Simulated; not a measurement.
GaCl2Me (CH₃Cl₂Ga). The state is a triplet with charge 0. Geometry r2SCAN-D4/def2-SVP, that of the neutral singlet; atoms count from 1.

```xyz
7

Ga    0.795   -0.063   -0.483
Cl    2.353   -1.456    0.010
Cl    1.221    1.136   -2.213
C    -0.852    0.084    0.531
H    -1.562   -0.672    0.161
H    -1.296    1.080    0.399
H    -0.660   -0.109    1.596
```

At PBE0-D4/def2-TZVP a singlet of charge 0 lies 5.85 eV below the triplet at the same geometry.

(1) Estimate the Mulliken populations from the PBE0/def2-TZVP orbitals of the program.

(2) Where does the spin sit?

(3) And the Mayer bond orders between heavy atoms (over 0.3)?

Answers

(1) 
```json
{"atom": "Ga1", "charge (e)": "0.10", "spin (α − β)": "1.01"}
{"atom": "Cl2", "charge (e)": "-0.14", "spin (α − β)": "0.29"}
{"atom": "Cl3", "charge (e)": "-0.14", "spin (α − β)": "0.29"}
{"atom": "C4", "charge (e)": "-0.40", "spin (α − β)": "0.40"}
{"atom": "H5", "charge (e)": "0.20", "spin (α − β)": "0.01"}
{"atom": "H6", "charge (e)": "0.19", "spin (α − β)": "0.00"}
{"atom": "H7", "charge (e)": "0.19", "spin (α − β)": "0.00"}
```
Mulliken values depend strongly on the basis.

(2) Summed by element: Ga 1.01, Cl 0.58, C 0.40, H 0.02, of 2 unpaired in all. Largest on single atoms: Ga1 1.01, C4 0.40, Cl3 0.29.

(3) Ga1–Cl2 0.98 (2.15 Å); Ga1–Cl3 0.98 (2.15 Å); Ga1–C4 0.81 (1.94 Å).
